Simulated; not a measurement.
The numbers below are computed, except where a source is named.
Isoelectronic series with 48 electrons, all held in the configuration [Kr] 4d10 4f2, which need not be the ground one along the series. Code: a radial shooting solver on a logarithmic mesh with Libxc functionals. Model: scalar-relativistic Kohn-Sham, PBE, spin-polarised, spherical densities, point nucleus; open shells are filled with parallel spins first (spin-orbit coupling, left out, can overturn this in heavy ions). Total energies (hartree) and mean radii <r> (bohr) (* marks an orbital that is empty in some or all of the ions):

ion,E (hartree),5s up*,4f down*,4f up,4d down,4d up,4p down
Rn38+,-22726.5112,0.6069,0.3359,0.3354,0.3580,0.3576,0.3551
Ac41+,-24693.1412,0.5718,0.3169,0.3165,0.3395,0.3392,0.3374
U44+,-26766.3113,0.5400,0.3000,0.2997,0.3228,0.3225,0.3212
Am47+,-28951.4441,0.5110,0.2849,0.2846,0.3077,0.3074,0.3064
Cf50+,-31254.8565,0.4845,0.2713,0.2710,0.2939,0.2936,0.2928
Md53+,-33683.9908,0.4599,0.2590,0.2587,0.2812,0.2810,0.2802
Rf56+,-36247.7344,0.4372,0.2477,0.2475,0.2696,0.2694,0.2685
Bh59+,-38956.8705,0.4159,0.2374,0.2372,0.2588,0.2586,0.2577
Ds62+,-41824.7380,0.3960,0.2280,0.2278,0.2489,0.2487,0.2476
Lv68+,-48109.3529,0.3593,0.2112,0.2110,0.2310,0.2308,0.2293

Time and hardware: 10 timed runs behind this took 0.34 to 6 s of wall time each (median 0.39 s), on one thread of Intel Xeon Platinum 8259CL. The hosts were shared, so the times are rough.
